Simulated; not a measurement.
Gas-phase electronic energies from the program, PBE0-D4/def2-TZVP geometries. CCSD(T)/CBS adds triple-zeta CCSD(T) − MP2 to the extrapolated MP2 energy (def2 sets, frozen cores). Functionals use def2-TZVPP. B3LYP here is the variant with VWN-RPA as its local correlation; programs differ in this. For Br outer-core shells are correlated without core-valence functions, which leaves a few kJ/mol of doubt a bond. Scalar relativity is left out up to krypton. One conformer a species, not always the lowest.

Consider the redistribution: `[OH][Al]([Cl])[Br]` + `CB(F)O[SiH3]` → `[CH3][Al]([Cl])[Br]` + `OB(F)O[SiH3]`.

Q: Is it downhill or uphill in electronic energy at CCSD(T)/CBS, and by how much? (Best estimate.)

A: the program gave: Uphill: ΔE = +8.5 kJ/mol.

Q: What do these levels give: LDA (SPW92), B3LYP-D4, r2SCAN0-D4, BLYP, r2SCAN0, LC-ωPBE, RPA@PBE/def2-TZVPP, CCSD/def2-SVP, MP2/def2-TZVPP, SCS-MP2/def2-QZVPP, HF/CBS(def2), CCSD/CBS(def2)? (Estimate.)

A: Computed: LDA (SPW92) -1.4, B3LYP-D4 6.7, r2SCAN0-D4 4.2, BLYP 8.1, r2SCAN0 4.2, LC-ωPBE 6.9, RPA@PBE/def2-TZVPP 8.3, CCSD/def2-SVP -6.6, MP2/def2-TZVPP 9.3, SCS-MP2/def2-QZVPP 10.9, HF/CBS(def2) 5.2, CCSD/CBS(def2) 8.6 kJ/mol.

Largest T1 diagnostic among the species: 0.012.

At CCSD(T), def2-SVP lies −15.7 kJ/mol from the extrapolated value and def2-TZVPP −1.2 kJ/mol. Leaving LDA and LC-ωPBE aside and taking each functional with its dispersion term where it has one, the values, not all of them listed here, spread over 7.3 kJ/mol, from HSE06-D4 to B2PLYP. LDA lies −4.5 kJ/mol from PBE without D4.

Wall-clock times of runs on species here (5 to 11 atoms): PBE0-D4/def2-TZVPP single point (4 runs), 2.8 to 6.5 s each; B3LYP-D4/def2-TZVPP single point (4 runs), 4.1 to 10 s each; MP2/def2-QZVPP single point (4 runs), 21 to 42 s each; PBE0-D4/def2-TZVP vibrational analysis (4 runs), 2 to 4.2 min each. They ran on 2 to 4 threads of Arm Neoverse V1 (where recorded). Some hosts were shared with other jobs. The program was a development build.
